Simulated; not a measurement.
The numbers below are computed, except where a source is named.
Q: Ionisation of the nobelium ion No5+, [Rn] 5f11, to No6+, [Rn] 5f10, under several functionals. Dirac Kohn-Sham, spin-unpolarised, spherical densities, point nucleus; open shells fill j = l - 1/2 first; a radial shooting solver on a logarithmic mesh with Libxc functionals. Known Delta-SCF values: PBEsol 80.309 eV. What does PW91 give, and what is its highest occupied eigenvalue?

A: 80.356 eV by Delta-SCF; the 5f7/2 eigenvalue is -70.694 eV. NIST: 74 eV (theoretical).

Beside tabulated values, note that spin-unpolarised runs miss the spin-polarisation part of the exchange energy of open shells.

Timing: 8 timed runs behind this needed 0.2 to 0.21 s of wall time each (median 0.2 s), on one thread (processor not recorded).
